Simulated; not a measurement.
A geometry optimisation was started from the structure below. Ta(O)Cl2, multiplicity 4.

```xyz
4

Ta    -0.1048    -0.1009    -0.0065
O     -1.3923    -1.2109    -0.2351
Cl    -0.2950     1.9910    -0.7025
Cl     1.7920    -0.6792     0.9441
```
Charge 0, spin multiplicity 4.

What does the optimisation end at, by PBE0/def2-TZVP with def2 ECPs, unrestricted as run?

After 6 energy evaluations the energy has fallen by 83.9 kJ/mol and the intended bonds are there, in a shape that is trigonal planar. The end point (C2v): minimum.

Final geometry:
Bond lengths (Å): Ta1–O2 1.920, Ta1–Cl3 2.295, Ta1–Cl4 2.295; angles (°): O2–Ta1–Cl3 123.5, O2–Ta1–Cl4 123.5, Cl3–Ta1–Cl4 113.0.

At this level the state lies 355.2 kJ/mol above the end found at multiplicity 2. At the end point <S²> = 3.76. Spin–orbit coupling is left out, which matters for heavy atoms. Bonds are judged by distance (1.2 times the sum of covalent radii, 1.32 for bridging hydrogen, 1.5 where pieces are held stiffly; atoms across a flat four-ring of two O, N, S or halogen bridges, and doubly bridged s-block atoms, are not joined).
